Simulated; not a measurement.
The input:
Input:
```yaml
crystal:
  periodic: [false, false, false]
  atoms:
    - {symbol: N, position_ang: [0.00830871, 0.14420838, 0.03600876]}
    - {symbol: H, position_ang: [-0.83900747, -0.45692595, -0.13059056]}
    - {symbol: H, position_ang: [0.78084648, -0.55253269, -0.12147079]}
basis:
  gaussian:
    orbitals: def2-SVPD
total_charge: -1
magnetization: {spin_polarized: false}
correlation: {method: mp2}
```

Question: What does this run give for the total energy, MP2 correlation energy, number of basis functions?

Answer: 
```
Quantity                        Result
-------------------------  -----------
total energy               -55.6911 Eh
MP2 correlation energy      -0.2159 Eh
number of basis functions           36
```

A gas-phase anion may not be bound at this level; its values then depend on the basis.
